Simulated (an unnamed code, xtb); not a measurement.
## CH7Si2Zn+: which of two structures lies lower

We compare a, a singlet given by its coordinates, with b, a singlet given by its coordinates. Both are isolated ions in the gas phase, relaxed with PBE0-D3(BJ)/pcseg-1.

a (Å):

```yaml
atoms:
  - { symbol: C, position_ang: [-1.2953, -0.1107, -0.2555] }
  - { symbol: Si, position_ang: [-0.2942, -0.2300, 1.3010] }
  - { symbol: Si, position_ang: [0.0466, -1.2357, -0.9749] }
  - { symbol: Zn, position_ang: [-0.2420, -3.5876, -1.5182] }
  - { symbol: H, position_ang: [-1.3339, 0.8858, -0.7078] }
  - { symbol: H, position_ang: [-2.2966, -0.5477, -0.1896] }
  - { symbol: H, position_ang: [0.6447, 0.8619, 1.6298] }
  - { symbol: H, position_ang: [-0.7841, -1.1109, 2.3824] }
  - { symbol: H, position_ang: [0.7507, -1.3249, 0.5742] }
  - { symbol: H, position_ang: [1.1283, -0.3839, -1.5388] }
  - { symbol: H, position_ang: [-0.4368, -5.0756, -1.8428] }
```

Close contacts (Å): C1–Si2 1.85, C1–Si3 1.89, Si2–Si3 2.51, Si3–Zn4 2.43, C1–H5 1.09, C1–H6 1.09, Si2–H7 1.48, Si2–H8 1.48, Si2–H9 1.68, Si3–H9 1.70, Si3–H10 1.49, Zn4–H11 1.54.

b (Å):

```tsv
atom	x (Å)	y (Å)	z (Å)
C	-0.7009	1.5137	-1.9157
Si	-1.3692	0.8605	-0.2269
Si	0.8962	0.7067	-2.3323
Zn	1.7224	1.5966	-4.5185
H	-0.3607	1.1835	0.8175
H	-1.5419	-0.6123	-0.3433
H	-2.6606	1.5511	0.0176
H	-1.4641	1.3031	-2.6770
H	-0.5876	2.6025	-1.8264
H	0.8481	-0.7320	-2.6959
H	2.0710	1.0696	-1.5001
```

Close contacts (Å): C1–Si2 1.93, C1–Si3 1.84, Si3–Zn4 2.50, C1–H8 1.10, C1–H9 1.10, Si2–H5 1.49, Si2–H6 1.49, Si2–H7 1.48, Si3–H10 1.48, Si3–H11 1.48.

Task: Estimate E(b) − E(a) at the level CCSD(T)/def2-SVP + ΔMP2/def2-TZVPP.

Result: Calculated at CCSD(T)/def2-SVP + ΔMP2/def2-TZVPP: E(b) − E(a) = −0.438 eV, so structure b lies lower.

The same difference at several levels:

| level | geometry | E(b) − E(a) (eV) | departure from the last row (eV) | job, with rough time for the two |
| --- | --- | --- | --- | --- |
| PBE0-D3(BJ)/pcseg-1 | PBE0-D3(BJ)/pcseg-1 | −0.366 | +0.072 | optimisation, 29 s |
| HF/def2-SVP | PBE0-D3(BJ)/pcseg-1 | −0.661 | −0.223 | part of the CCSD(T) run |
| MP2/def2-SVP | PBE0-D3(BJ)/pcseg-1 | −0.440 | −0.001 | part of the CCSD(T) run |
| CCSD(T)/def2-SVP | PBE0-D3(BJ)/pcseg-1 | −0.487 | −0.049 | single point |
| CCSD(T)/def2-SVP + ΔMP2/def2-TZVPP | PBE0-D3(BJ)/pcseg-1 | −0.438 |  | single point, 41 s |

The levels shown agree on the order. The largest departure from CCSD(T)/def2-SVP + ΔMP2/def2-TZVPP is that of HF/def2-SVP, 0.223 eV. Levels run at GFN2-xTB geometries aren't shown. The last row adds to CCSD(T) the change of the MP2 difference between the two basis sets, here +0.049 eV.

With harmonic frequencies from PBE0-D3(BJ)/pcseg-1 (ideal gas, rigid rotor, one conformer each, 298.15 K, 1 atm): on the last row, ΔE + ΔZPE = −0.406 eV. A mode under 50 cm⁻¹ makes harmonic enthalpies and free energies unreliable, so none is given.

The correlated steps freeze 16 core orbitals; the last core shell of Zn is correlated, in a basis made for valence electrons. Run with the unnamed code; the last row on 2 threads of Intel(R) Xeon(R) 6975P-C (Granite Rapids) on a shared host.

Cost: 12 timed runs behind this (inputs of 11 atoms) needed 0.2 s to 2.1 min of wall time each (median 12 s), on 2 threads of Intel Xeon 6975P-C (Granite Rapids). The machines were shared, so the times are rough. The unnamed code was a development build.
